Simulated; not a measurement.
Effect of the nuclear size on the francium ion Fr4+, [Hg] 6p3. Method: Dirac Kohn-Sham, exchange-only LDA, spin-unpolarised, spherical densities, finite nucleus; open shells fill j = l - 1/2 first; Fermi nuclear charge, rms radius 5.6951 fm; computed with a radial shooting solver on a logarithmic mesh with Libxc functionals. The rms radius is varied about that value; shifts are against it.

[
 {"rms radius (fm)": "5.0402", "total energy shift (eV)": "-47.9", "density at nucleus (e/bohr^3)": "4.324e+06", "1s1/2 shift (meV)": "-18800", "2s1/2 shift (meV)": "-3010", "6s1/2 shift (meV)": "-7.39", "6p1/2 shift (meV)": "0.435", "6p3/2 shift (meV)": "0.958", "7s1/2 (empty) shift (meV)": "-1.94"},
 {"rms radius (fm)": "5.5072", "total energy shift (eV)": "-14.0", "density at nucleus (e/bohr^3)": "4.138e+06", "1s1/2 shift (meV)": "-5520", "2s1/2 shift (meV)": "-881", "6s1/2 shift (meV)": "-2.17", "6p1/2 shift (meV)": "0.127", "6p3/2 shift (meV)": "0.281", "7s1/2 (empty) shift (meV)": "-0.568"},
 {"rms radius (fm)": "5.6951", "total energy shift (eV)": "0", "density at nucleus (e/bohr^3)": "4.069e+06", "1s1/2 shift (meV)": "0.000", "2s1/2 shift (meV)": "0.000", "6s1/2 shift (meV)": "0.000", "6p1/2 shift (meV)": "0.000", "6p3/2 shift (meV)": "0.000", "7s1/2 (empty) shift (meV)": "0.000"},
 {"rms radius (fm)": "6.0938", "total energy shift (eV)": "30.6", "density at nucleus (e/bohr^3)": "3.935e+06", "1s1/2 shift (meV)": "12000", "2s1/2 shift (meV)": "1920", "6s1/2 shift (meV)": "4.72", "6p1/2 shift (meV)": "-0.277", "6p3/2 shift (meV)": "-0.612", "7s1/2 (empty) shift (meV)": "1.24"},
 {"rms radius (fm)": "6.4241", "total energy shift (eV)": "56.7", "density at nucleus (e/bohr^3)": "3.833e+06", "1s1/2 shift (meV)": "22300", "2s1/2 shift (meV)": "3560", "6s1/2 shift (meV)": "8.75", "6p1/2 shift (meV)": "-0.512", "6p3/2 shift (meV)": "-1.13", "7s1/2 (empty) shift (meV)": "2.29"}
]

Slopes of the eigenvalues against <r^2> in GHz/fm^2, as finite differences over the two radii next to the reference (eigenvalue slopes, not the field-shift constants of lines): 1s1/2 623000, 2s1/2 99500, 6s1/2 245, 6p1/2 -14.4, 6p3/2 -31.7, 7s1/2 (empty) 64.1.

Timing: 5 timed runs behind this needed 0.18 s of wall time each, on one thread (processor not recorded).
